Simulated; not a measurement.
A set of 12 reactions (hydrogenolysis), with CCSD(T)/CBS values in kJ/mol:

| reaction | ΔE |
| --- | --- |
| `[SiH3][SiH2]O[SiH2]S` + H₂ → `[SiH3]O[SiH2]S` + SiH₄ | -24.9 |
| `[F][Al]1[CH2]O[SiH2]1` + H₂ → `[CH2]1O[SiH2][AlH]1` + H–F | 173.5 |
| `[SiH3]/C=C(\[SiH3])Cl` + H₂ → `[SiH3]/C=C/Cl` + SiH₄ | -25.8 |
| `CB(C=S)CCl` + H₂ → `CB(C)C=S` + HCl | -86.2 |
| `NCB(O)Cl` + H₂ → `OBCl` + CH₃NH₂ | -25.5 |
| `OB([SiH3])OCF` + H₂ → `OB[SiH3]` + `OCF` | 104.7 |
| `N=[CH][AlH][F]` + H₂ → `N=[CH][AlH2]` + H–F | 172.6 |
| `FC(I)[SiH2]Cl` + H₂ → `FCI` + `[SiH3]Cl` | -28.8 |
| `C[O][Al]([OH])[Br]` + H₂ → `C[O][AlH][Br]` + H₂O | 108.5 |
| `C=C(F)/C(F)=C/F` + H₂ → `C=C/C(F)=C\F` + H–F | -103.3 |
| `[OH][GeH2][SiH](O)O` + H₂ → `O[SiH2][GeH2][OH]` + H₂O | 96.6 |
| `C[SiH2][Ga]([F])[Cl]` + H₂ → `[F][GaH][Cl]` + `C[SiH3]` | 13.2 |

Computed with an electronic-structure code on PBE0-D4/def2-TZVP structures; ΔE is electronic, products minus reactants. CCSD(T)/CBS adds triple-zeta CCSD(T) − MP2 to the extrapolated MP2 energy (def2 sets, frozen cores). This one scheme is used for every species. Double bonds are as drawn, so ΔE can hold a change between cis and trans. Functionals use def2-TZVPP. B3LYP here is the variant with VWN-RPA as its local correlation; programs differ in this. Elements past krypton have def2 core potentials. For Br, Ga, Ge, I outer-core shells are correlated without core-valence functions, which leaves a few kJ/mol of doubt a bond. Scalar relativity is left out up to krypton. One conformer a species, not always the lowest.

Task: Give the mean, mean absolute and largest difference (level minus CCSD(T)/CBS, kJ/mol) for: PBE-D4, r2SCAN-D4, B3LYP-D4, ωB97M-V, PBE, r2SCAN, PBE0, HF/def2-TZVPP, CCSD(T)/def2-TZVPP, HF/def2-QZVPP, MP2/def2-QZVPP, HF/CBS(def2), MP2/CBS(def2), CCSD/CBS(def2). (Best estimate.)

Result: Computed: 
| level | mean | mean absolute | largest |
| --- | --- | --- | --- |
| PBE-D4 | 4.5 | 6.4 | 20.2 |
| r2SCAN-D4 | 6.4 | 6.5 | 22.3 |
| B3LYP-D4 | 2.4 | 3.6 | 15.2 |
| ωB97M-V | 0.7 | 3.7 | 14.8 |
| PBE | -1.0 | 6.6 | 18.9 |
| r2SCAN | 4.8 | 5.8 | 21.9 |
| PBE0 | -5.6 | 7.7 | -12.9 |
| HF/def2-TZVPP | -20.6 | 21.0 | -40.5 |
| CCSD(T)/def2-TZVPP | -1.8 | 2.6 | -5.7 |
| HF/def2-QZVPP | -20.5 | 20.9 | -40.7 |
| MP2/def2-QZVPP | 3.6 | 4.6 | 7.9 |
| HF/CBS(def2) | -20.5 | 20.9 | -40.8 |
| MP2/CBS(def2) | 4.3 | 5.2 | 7.5 |
| CCSD/CBS(def2) | -4.5 | 4.5 | -6.9 |

The largest T1 diagnostic in the set is 0.016, for `CB(C)C=S` (customary mark 0.02).

CCSD(T)/CBS is a level of theory with its own doubt, and the functionals carry their triple-zeta basis error, so these figures describe this set and don't rank the functionals.

Wall-clock times of runs on species here (2 to 13 atoms): CCSD(T)/def2-QZVPP single point (7 runs), 0.15 s to 4.8 min each on 2 threads; PBE0-D4/def2-TZVPP single point (33 runs), 0.05 to 6.5 s each on 2 to 4 threads; r2SCAN-D4/def2-TZVPP single point (33 runs), 0.2 to 8.1 s each on 2 to 4 threads; wB97M-V/def2-TZVPP single point (33 runs), 0.15 to 21 s each on 2 to 4 threads; PBE0-D4/def2-TZVP relaxation (33 runs), 0.15 s to 3.9 min each on 2 to 4 threads, plus one NVIDIA H100 GPU for 2 of the runs; PBE0-D4/def2-TZVP vibrational analysis (27 runs), 0.15 s to 4.4 min each on 2 to 4 threads, plus one NVIDIA H100 GPU for one of the runs. They ran on various AMD EPYC, Arm Neoverse and Intel Xeon processors (where recorded). Some hosts and some GPUs were shared, so the times are rough. The program was a development build.
